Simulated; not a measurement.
Results of a calculation; reference values are marked as such.
All-electron atom: Xe+ in [Kr] 4d10 5s1 5p5 4f1 (not the ground configuration).

Code: a radial shooting solver on a logarithmic mesh with Libxc functionals. Model: scalar-relativistic Kohn-Sham, r2SCAN, spin-polarised, spherical densities, finite nucleus; open shells are filled with parallel spins first (spin-orbit coupling, left out, can overturn this in heavy ions); meta-GGA in the generalised Kohn-Sham scheme; Fermi nuclear charge, rms radius 4.7859 fm.

Energy parts (Ry):
part                        energy
total                 -14892.89500
kinetic                15661.30603
electron-nucleus      -35978.52201
Hartree                 5797.43778
exchange-correlation    -373.11680

Orbitals (lengths in bohr, moments of r in powers of bohr; <r^-3> diverges for s and p1/2; r(max) is where P^2 peaks):
| orbital | occ. | eigenvalue (Ry) | <r^2> | r(max) | <r^-3> |
|---|---|---|---|---|---|
| 1s up | 1 | -2531.971 | 0.0009642 | 0.01716 | - |
| 1s down | 1 | -2531.961 | 0.0009642 | 0.01716 | - |
| 2s up | 1 | -396.4430 | 0.01549 | 0.09691 | - |
| 2s down | 1 | -396.4403 | 0.01549 | 0.09691 | - |
| 2p up | 3 | -355.6311 | 0.01229 | 0.07782 | 6171 |
| 2p down | 3 | -355.6248 | 0.01229 | 0.07782 | 6170 |
| 3s up | 1 | -82.63095 | 0.1069 | 0.2785 | - |
| 3s down | 1 | -82.62289 | 0.1068 | 0.2785 | - |
| 3p up | 3 | -69.36577 | 0.1071 | 0.2726 | 1196 |
| 3p down | 3 | -69.35616 | 0.1071 | 0.2726 | 1196 |
| 3d up | 5 | -49.72286 | 0.09326 | 0.2263 | 163.9 |
| 3d down | 5 | -49.71324 | 0.09324 | 0.2263 | 163.9 |
| 4s up | 1 | -16.15952 | 0.5805 | 0.6613 | - |
| 4s down | 1 | -16.13392 | 0.5805 | 0.6617 | - |
| 4p up | 3 | -11.93476 | 0.6660 | 0.6932 | 236.1 |
| 4p down | 3 | -11.90979 | 0.6644 | 0.6937 | 235.9 |
| 4d up | 5 | -5.75539 | 0.8958 | 0.7475 | 25.22 |
| 4d down | 5 | -5.71857 | 0.8835 | 0.7475 | 25.38 |
| 5s up | 1 | -2.71110 | 3.592 | 1.603 | - |
| 5s down | 0 | -2.50861 | 3.690 | 1.603 | - |
| 5p up | 3 | -1.74249 | 4.855 | 1.826 | 30.02 |
| 5p down | 2 | -1.57233 | 5.113 | 1.851 | 28.10 |
| 4f up | 1 | -0.17715 | 59.89 | 6.737 | 0.1387 |

The highest occupied level is 4f up at -2.410 eV. The configuration is held as typed, so some empty levels lie below it. The density falls to 0.001 e/bohr^3 at r = 4.13 bohr. Summed over all electrons, <r^2> = 104.2 bohr^2, which gives a Langevin (diamagnetic) susceptibility term of -82.5 x 10^-6 cm^3/mol. Spin moment in Bohr magnetons: 3. The spin density at the nucleus is 96.60 e/bohr^3 (1s 0.28, 2s 0.46, 3s 0.34, 4s 1.21, 5s 94.31).

Cost: the calculation behind this took 0.23 s of wall time on one thread (processor not recorded).
